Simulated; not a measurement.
lithium atom (Li), doublet.

The input:
Input:
```yaml
crystal:
  periodic: [false, false, false]
  atoms:
    - {symbol: Li, position_ang: [0.00000000, 0.00000000, 0.00000000]}
basis:
  gaussian:
    orbitals: cc-pVTZ
hamiltonian:
  xc: pbe
magnetization: {spin_polarized: true, initial_magnetization: 1}
accuracy: high
```

Question: Give the <S^2> at the level the program with PBE/cc-pVTZ.

Answer: 0.750

Question: What total energy does PBE/cc-pVTZ give?

Answer: -7.460949 Ha

Question: Give the number of basis functions at the level PBE/cc-pVTZ.

Answer: 30
